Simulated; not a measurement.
Input (FCI/STO-3G):

Input:
```yaml
crystal:
  periodic: [false, false, false]
  atoms:
    - {symbol: O, position_ang: [-1.41870754, 0.58902210, 0.00232765]}
    - {symbol: Se, position_ang: [0.01180350, -0.30243437, 0.00972876]}
    - {symbol: O, position_ang: [1.36854264, 0.69632397, -0.04367488]}
basis:
  gaussian:
    orbitals: STO-3G
total_charge: -1
magnetization: {spin_polarized: true, initial_magnetization: 1}
correlation: {method: fci, electrons: outside_noble_gas}
```

Output:

```
Functional definition: HF
integrals: 0.01 GiB planned
407 factors; integrals over basis functions are off by at most 5.3e-8 eV
mean field: 0.09 GiB planned
mean field evaluation 1: about -68594.8386 eV, gradient 1.5e1 eV
mean field evaluation 2: about -68594.9410 eV, gradient 1.5e1 eV
mean field evaluation 4: about -68597.2827 eV, gradient 1.1e0 eV
mean field evaluation 8: about -68597.3074 eV, gradient 1.1e-1 eV
mean field evaluation 16: about -68597.3058 eV, gradient 2.4e-4 eV
mean field evaluation 32: about -68597.3059 eV, gradient 4.1e-2 eV
mean field evaluation 64: about -68597.5043 eV, gradient 4.2e-4 eV
mean field evaluation 96: about -68595.9775 eV, gradient 1.0e1 eV
mean field -68598.12079075 eV, -2520.9344415837 hartree, gradient 1.8e-6 eV, S^2 0.760841; 10 other end points of the search recorded, 0 dependent functions left out
16 core orbitals not correlated
reference -68597.29841468 eV, -2520.9042198208 hartree; 10, 9 occupied and 2, 3 virtual orbitals, 407 factors
configuration interaction: 0.02 GiB planned
state -68601.19933155 eV, -2521.0475758714 hartree
Total energy: -68601.19933155 eV, -2521.0475758714 hartree
```
